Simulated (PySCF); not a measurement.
## Polarisability and C₆ of Am⁸⁹⁺ (americium, charge +89)

[He] 2s2 2p2, high-spin 3P determinant. Computed with PySCF 2.14 in an uncontracted even-tempered set (18 s from 80 bohr⁻², ratio 2.2; 13 p from 100 bohr⁻², ratio 2.2; 5 d from 380 bohr⁻², ratio 2.4; 5 f from 570 bohr⁻², ratio 2.4; 4 g from 860 bohr⁻², ratio 2.4), with scalar relativity by spin-free X2C-1e. Coupled (time-dependent) response in atomic units; α is the mean over directions.

| method | mean α (bohr³) | α xx, yy, zz | C₆ (like pair) | S(−4) |
| --- | --- | --- | --- | --- |
| UHF | 1.839e-05 | 2.455e-05, 1.531e-05, 1.531e-05 | 5.621e-08 | 6.706e-10 |
| PBE0 | 1.834e-05 | 2.452e-05, 1.525e-05, 1.525e-05 | 5.604e-08 | 6.675e-10 |

S(−4) is the Cauchy moment in α(ω) = α(0) + S(−4) ω² + …

Spin-orbit coupling is absent.

α(iu) at PBE0:

```json
{"u (hartree)": "0", "α(iu) (bohr³)": "1.834e-05"}
{"u (hartree)": "20.0", "α(iu) (bohr³)": "1.808e-05"}
{"u (hartree)": "40.0", "α(iu) (bohr³)": "1.735e-05"}
{"u (hartree)": "80.0", "α(iu) (bohr³)": "1.505e-05"}
{"u (hartree)": "120", "α(iu) (bohr³)": "1.257e-05"}
{"u (hartree)": "160", "α(iu) (bohr³)": "1.050e-05"}
{"u (hartree)": "200", "α(iu) (bohr³)": "8.911e-06"}
{"u (hartree)": "300", "α(iu) (bohr³)": "6.463e-06"}
{"u (hartree)": "400", "α(iu) (bohr³)": "5.129e-06"}
{"u (hartree)": "600", "α(iu) (bohr³)": "3.645e-06"}
{"u (hartree)": "1000", "α(iu) (bohr³)": "2.145e-06"}
```

For an ion, C₆ is the dispersion term alone; charge-induced terms of lower order in 1/R come first.

The components differ because the open shell of this determinant is not spherical; for a pure term their mean is the scalar polarisability.

Spin-orbit coupling is strong in this species (close to jj coupling), so the high-spin LS determinant is a model state, not a physical level.
